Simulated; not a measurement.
All-electron atom: Og in [Rn] 5f14 6d10 7s2 7p6 (a chosen configuration; the ground configuration is not known). Calculated with a radial shooting solver on a logarithmic mesh with Libxc functionals: Dirac Kohn-Sham, LDA (Slater exchange, Perdew-Wang correlation), spin-unpolarised, spherical densities, finite nucleus; Fermi nuclear charge, rms radius 6.14 fm (estimated from 0.836 A^(1/3) + 0.57 fm).

Normalised radial functions P(r) = r R(r) (large component), r in bohr:

r            6d5/2    7s1/2    7p3/2
0.0004264   0.0000   0.0573   0.0003
0.0005872   0.0000   0.0666   0.0005
0.0008086   0.0000   0.0761   0.0009
0.001114    0.0000   0.0853   0.0016
0.001521    0.0001   0.0929   0.0028
0.002095    0.0002   0.0976   0.0048
0.002885    0.0005   0.0965   0.0082
0.003973    0.0011   0.0864   0.0136
0.005471    0.0026   0.0634   0.0221
0.007535    0.0061   0.0245   0.0345
0.01029     0.0134  -0.0279   0.0505
0.01418     0.0289  -0.0872   0.0688
0.01952     0.0589  -0.1295   0.0826
0.02688     0.1109  -0.1201   0.0790
0.03702     0.1859  -0.0322   0.0426
0.05099     0.2617   0.1079  -0.0293
0.06965     0.2749   0.1852  -0.0994
0.09592     0.1391   0.0714  -0.0958
0.1321     -0.1513  -0.1773   0.0252
0.1819     -0.3725  -0.2156   0.1473
0.2505     -0.1900   0.1258   0.0657
0.345       0.3292   0.3325  -0.1625
0.4751      0.5235  -0.0793  -0.1586
0.6491     -0.0018  -0.4888   0.1491
0.8939     -0.7615  -0.1236   0.3163
1.231      -1.0128   0.6323   0.0267
1.695      -0.7163   0.8978  -0.4350
2.334      -0.3156   0.6034  -0.6604
3.215      -0.0868   0.2332  -0.5704
4.392      -0.0144   0.0529  -0.3401
6.048      -0.0011   0.0057  -0.1347
8.329      0.0000   0.0002  -0.0328

6d5/2: eigenvalue -32.394 eV, 3 radial nodes at r = 0.113, 0.284, 0.649 bohr, <r> = 1.34 bohr, 90 % of the charge inside 1.96 bohr. 7s1/2: eigenvalue -27.202 eV, 6 radial nodes at r = 0.00879, 0.0400, 0.105, 0.227, 0.455, 0.942 bohr, <r> = 1.81 bohr, 90 % of the charge inside 2.58 bohr. 7p3/2: eigenvalue -5.703 eV, 5 radial nodes at r = 0.0453, 0.125, 0.275, 0.567, 1.25 bohr, <r> = 2.97 bohr, 90 % of the charge inside 4.43 bohr.

Run time: the run behind this took 0.29 s (wall time) on one thread (processor not recorded).
